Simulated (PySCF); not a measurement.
One of the candidates below gave these computed data.

All candidates are C4H10OSi2.

- Rotational structure: rotational constants A, B, C: 3.887, 0.974, 0.918 GHz [GFN2-xTB]
- 13C NMR: chemical shifts (computed TMS as zero) by class: 137.8 (2 C), 22.6 (2 C) ppm [GIAO PBE0/pcSseg-1]
- Dipole: 0.32 D [B3LYP/def2-SVPD]
- UV, strongest line: among the 8 lowest singlet transitions: S5 at 6.90 eV (180 nm, f = 0.053) [TDDFT B3LYP/def2-SVPD]
- Polarisability: 96.7 au [B3LYP/def2-SVPD]
- 1H NMR: chemical shifts (computed TMS as zero) by class: 6.11 (2 H), 5.53 (1 H), 5.17 (3 H), 1.61 (2 H), 1.56 (2 H) ppm [GIAO PBE0/pcSseg-1]

The electronic properties come from PySCF, for the isolated species, density fitting. Levels stand in brackets. Geometry: GFN2-xTB; no solvent, vibrations or thermal averaging. NMR values are class means; diastereotopic atoms form classes of their own.

Task: Which candidate is it?
A. `CC#C[SiH2]O[SiH2]C`
B. `C#C[Si@@H](O)CC[SiH3]`
C. `[SiH3]O[SiH]1CC=CC1`
D. `C1CC12C[SiH2]O[SiH2]2`

Result: C. It is `[SiH3]O[SiH]1CC=CC1`. Numbering: `[SiH3:1][O:2][SiH:3]1[CH2:4][CH:5]=[CH:6][CH2:7]1`. Its formula, C4H10OSi2, gives 2 degrees of unsaturation: 1 ring and 1 π bond in the structure found. 4 carbons fall into 2 classes; from least to most shielded: alkene CH carbon [C5/C6] (137.8 ppm, 2 C), ring sp3 carbon bound to silicon [C4/C7] (22.6 ppm, 2 C). Hydrogen classes from least to most shielded: 2 H on 2 alkene CH carbons, C5/C6 (6.11 ppm), 1 H on an oxygen-bound silicon, Si3 (5.53 ppm), 3 H on an oxygen-bound silicon, Si1 (5.17 ppm), 2 H on 2 like atoms (sp3 carbon bound to silicon), C4/C7 (1.61 ppm), 2 H on 2 like atoms (sp3 carbon bound to silicon), C4/C7 (1.56 ppm). The optimised geometry has point group C1 and is an asymmetric top.

The others, at the same levels:
- `C#C[Si@@H](O)CC[SiH3]` fails: it has 4 carbon classes against 2; its computed 13C shifts are 102.1 (1 C), 90.8 (1 C), 14.3 (1 C), 1.8 (1 C) ppm, 1H shifts are 5.12 (1 H), 3.89 (3 H), 1.95 (1 H), 1.40 (1 H), 1.03 (1 H), 0.98 (1 H), 0.92 (1 H), 0.48 (1 H) ppm and rotational constant A is 2.712 GHz (against 3.887 GHz).
- `C1CC12C[SiH2]O[SiH2]2` fails: it has 3 carbon classes against 2; its computed 13C shifts are 25.0 (1 C), 16.2 (2 C), 4.1 (1 C) ppm, 1H shifts are 5.27 (2 H), 4.97 (2 H), 1.02 (2 H), 0.67 (2 H), 0.63 (2 H) ppm and rotational constant A is 3.048 GHz (against 3.887 GHz).
- `CC#C[SiH2]O[SiH2]C` fails: it has 4 carbon classes against 2; its computed 13C shifts are 112.3 (1 C), 86.7 (1 C), 6.0 (1 C), 0.2 (1 C) ppm, 1H shifts are 5.25 (2 H), 5.17 (2 H), 2.10 (3 H), 0.39 (3 H) ppm and rotational constant A is 2.405 GHz (against 3.887 GHz).

Each candidate is one conformer, not necessarily the lowest. The conformers computed, where there is a choice (atom-mapped SMILES and torsion angles):
- `[CH:1]#[C:2][Si@@H:3]([OH:4])[CH2:5][CH2:6][SiH3:7]`: C2–Si3–C5–C6 49°, Si3–C5–C6–Si7 180°, H–O4–Si3–C2 -56°
- `[CH3:1][C:2]#[C:3][SiH2:4][O:5][SiH2:6][CH3:7]`: C3–Si4–O5–Si6 -7°, Si4–O5–Si6–C7 -5°

The conformers of `[SiH3]O[SiH]1CC=CC1` and `C1CC12C[SiH2]O[SiH2]2` aren't listed.

Run times: 7 timed runs behind this (inputs of 17 atoms) took 30 s to 1.9 min of wall time each (median 63 s), on one thread of various Arm Neoverse and Intel Xeon processors (where recorded). For example: PBE0/pcSseg-1 NMR shielding (4 runs), 30 to 73 s each; TDDFT B3LYP/def2-SVPD, 62 s; TDDFT PBE0/def2-SVPD, 83 s. This isn't a like-for-like benchmark. Some hosts were shared with other jobs.
